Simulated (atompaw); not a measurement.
## francium PAW (atompaw): all-electron and pseudo phase curves

- Element: Fr (Z = 87)
- Generator: atompaw 4.2.0.5
- Type: PAW
- Functional: LDA (PW92)
- Relativity: scalar-relativistic
- Frozen core: [Xe] 4f14 5d10
- Valence charge: 9
- Reference configuration: 6s2 6p6 6d0 7s0.75 7p0.25
- Partial waves: 6s (bound); 7s (bound); 6p (bound); 7p (bound); 6d (bound, empty); 6d channel at 0.65 Ry
- Local potential: bessel scheme, radius 2.20 bohr
- Core correction: smooth core density matched at 1.85 bohr
- Augmentation charge: besselshape compensation charge, radius 2.30 bohr; PAW radius 3.00 bohr; waves and projectors: bloechl

The phase is arctan(r·u′/u) with u = r·R(r), unwrapped; energies in Ry, scanned from -4 to 5 Ry. A pole is an energy at which the radial function vanishes at the test radius. The pseudo phase is shifted by a multiple of π to meet the all-electron one at the reference energy, and phase errors are pseudo minus all-electron; the curves can meet again beyond the range given. Levels narrower than the energy grid can be missing from the lists of poles.

| channel | radius (bohr) | reference energy (Ry) | poles, all-electron | poles, pseudo | unbroken range about the reference energy with phases within 0.05 rad | phase error 1 Ry above the reference energy (rad) |
| --- | --- | --- | --- | --- | --- | --- |
| s | 3.00 | -0.19 | -1.93, 3.92 | -1.93, 3.40 | below 3.7 | -0.016 |
| p | 3.00 | -0.06 | -0.34 | -0.34 | below 2.2 | -0.000 |
| d | 3.00 | -0.04 | 1.84 | 1.91 | below 3.2 | +0.003 |

Phases in the s channel:

```tsv
E (Ry)	all-electron	pseudo
-4.00	1.365	1.365
-3.52	1.336	1.336
-3.04	1.282	1.281
-2.56	1.079	1.079
-2.08	-1.418	-1.418
-1.60	-1.694	-1.695
-1.12	-1.780	-1.780
-0.64	-1.858	-1.858
-0.16	-1.972	-1.972
0.32	-2.208	-2.208
0.80	-2.900	-2.915
1.28	-3.962	-3.989
1.76	-4.367	-4.388
2.24	-4.523	-4.544
2.72	-4.605	-4.629
3.20	-4.657	-4.690
3.68	-4.696	-4.746
4.16	-4.728	-4.820
4.64	-4.757	-5.023
```

Cost: the atompaw run behind this took 9.7 s (wall time) on one thread (processor not recorded).
